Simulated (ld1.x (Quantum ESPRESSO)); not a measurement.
# Cutoff test, chromium, PAW

| Property | Result |
| --- | --- |
| Element | Cr |
| Generator | ld1.x (Quantum ESPRESSO) 7.5 |
| Type | PAW |
| Functional | LDA (PZ) |
| Relativity | scalar-relativistic |
| Frozen core | [Ar] |
| Valence charge | 6 |
| Reference configuration | 3d5 4s0.5 4p0 (charge +0.5) |
| Partial waves | 4s (bound): rcut 2.35, rcutus 2.85 bohr; 4s channel at 1.15 Ry: rcut 2.35, rcutus 2.85 bohr; 4p (bound, empty): rcut 2.95, rcutus 3.70 bohr; 4p channel at 0.3 Ry: rcut 2.95, rcutus 3.70 bohr; 3d (bound): rcut 1.05, rcutus 1.10 bohr; 3d channel at 0.1 Ry: rcut 1.05, rcutus 1.10 bohr |
| Local potential | all-electron potential smoothed inside 2.90 bohr (lloc = -1) |
| Core correction | Bessel-smoothed model core inside 0.90 bohr |
| Augmentation charge | BESSEL, radius 1.15 bohr |

The pseudo-atom Hamiltonian at the reference potential is diagonalised in spherical Bessel functions j_l(qr) that vanish at 20 bohr, with q² up to the cutoff. All-electron valence levels (Ry): 4s -0.5229, 4p -0.2572, 3d -0.4761.

How do the lowest levels (Ry) of each channel move with the cutoff, and are there ghosts?

| cutoff (Ry) | s #1 | s #2 | p #1 | d #1 | d #2 | f #1 | f #2 | Σ f·Δε (mRy) |
| --- | --- | --- | --- | --- | --- | --- | --- | --- |
| 8 | -0.5229 | -0.0933 | -0.2572 | -0.0624 | 0.0220 | 0.0322 | 0.1415 | 2068.6 |
| 12 | -0.5229 | -0.0933 | -0.2572 | -0.0671 | 0.0180 | 0.0322 | 0.1415 | 2045.0 |
| 18 | -0.5229 | -0.0933 | -0.2572 | -0.0763 | 0.0113 | 0.0322 | 0.1415 | 1999.0 |
| 30 | -0.5229 | -0.0933 | -0.2572 | -0.1226 | -0.0083 | 0.0322 | 0.1415 | 1767.6 |
| 40 | -0.5229 | -0.0933 | -0.2572 | -0.2634 | -0.0274 | 0.0322 | 0.1415 | 1063.7 |
| 50 | -0.5229 | -0.0933 | -0.2572 | -0.3890 | -0.0337 | 0.0322 | 0.1415 | 435.6 |
| 60 | -0.5229 | -0.0933 | -0.2572 | -0.4448 | -0.0356 | 0.0322 | 0.1415 | 156.5 |
| 80 | -0.5229 | -0.0933 | -0.2572 | -0.4736 | -0.0364 | 0.0322 | 0.1415 | 12.4 |
| 110 | -0.5229 | -0.0933 | -0.2572 | -0.4754 | -0.0364 | 0.0322 | 0.1415 | 3.3 |
| 140 | -0.5229 | -0.0933 | -0.2572 | -0.4760 | -0.0365 | 0.0322 | 0.1415 | 0.7 |
| 180 | -0.5229 | -0.0933 | -0.2572 | -0.4760 | -0.0365 | 0.0322 | 0.1415 | 0.3 |
| 400 | -0.5229 | -0.0933 | -0.2572 | -0.4761 | -0.0365 | 0.0322 | 0.1415 | 0.0 |

Result: no extra level below or beside the all-electron valence levels (s, p, d, f tested); 10 mRy is reached at 90 Ry and 1 mRy at 140 Ry.

Its largest configuration-test error is -1003 meV.

The run behind this needed 1.7 s of wall time on one thread (processor not recorded).
